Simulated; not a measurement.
Polarisabilities and homonuclear dispersion coefficients (atomic units). Calculated with a radial shooting solver on a logarithmic mesh with Libxc functionals: scalar-relativistic Kohn-Sham, PBE, spin-polarised, spherical densities, finite nucleus; open shells are filled with parallel spins first (spin-orbit coupling, left out, can overturn this in heavy ions); Fermi nuclear charge, rms radius of each element as measured or else 0.836 A^(1/3) + 0.57 fm. Response by self-consistent Sternheimer equations with the Hartree and adiabatic LDA kernel, the relativistic mass of each level held fixed and spin-orbit coupling left out. For heavy and open-shell atoms this level of theory can miss by tens of per cent. "Uncoupled" leaves out the induced potential. Quadrupole and octupole values are given only where no p, d or f shell is open.

species  configuration  alpha1 (bohr^3)  alpha1, uncoupled  alpha2 (bohr^5)  alpha3 (bohr^7)     C6      C8  recommended alpha1
Pu        [Rn] 5f6 7s2            152.5              314.8                -                -      -       -          132 +/- 20
Nb+           [Kr] 4d4            28.28              39.27                -                -  182.5       -                   -
Bi+           [Hg] 6p2            27.86              43.51                -                -  257.1       -                   -
Sr            [Kr] 5s2            187.9              346.9             4842           124400   2963  386800       197.2 +/- 0.2
Rn                [Rn]            36.01              60.58            313.9             5972  444.7   19940            35 +/- 2

Recommended values: Schwerdtfeger and Nagle, table of static dipole polarisabilities (2023 update), measured or computed.

Timing: 5 timed runs behind this took 0.78 to 1.9 s of wall time each (median 1.6 s), on one thread (processor not recorded).
